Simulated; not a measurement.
Species: CHCl, charge 0, singlet. The singlet is the ground state of this carbene. CHCl (SMILES Cl[CH]).
B3LYP-D3(BJ)/def2-TZVP minimum from the program:
```
C
H 1 1.1091
Cl 1 1.6972 2 102.31
```

Total energies in cc-pV(T+d)Z, 12 correlated electrons, 6 frozen orbitals. Radicals and triplets start from unrestricted determinants; spin-orbit coupling is neglected. Cores are frozen in correlated methods. No relativity. The restricted determinant of CHCl ([CH]Cl, singlet) is unstable towards broken spin symmetry in at least one set run.

```
method    program  energy (Eh)  minus CCSDT(Q) (mEh)
--------  -------  -----------  --------------------
HF        unnamed   -497.85507                378.39
MP2       unnamed   -498.18195                 51.52
CCSD      unnamed   -498.21433                 19.14
CCSD(T)   unnamed   -498.23124                  2.23
CCSDT(Q)  unnamed   -498.23347                  0.00
```

Rough core times of the program's runs on a shared machine: CCSD(T) under 20 s, CCSDT(Q) 3 min.
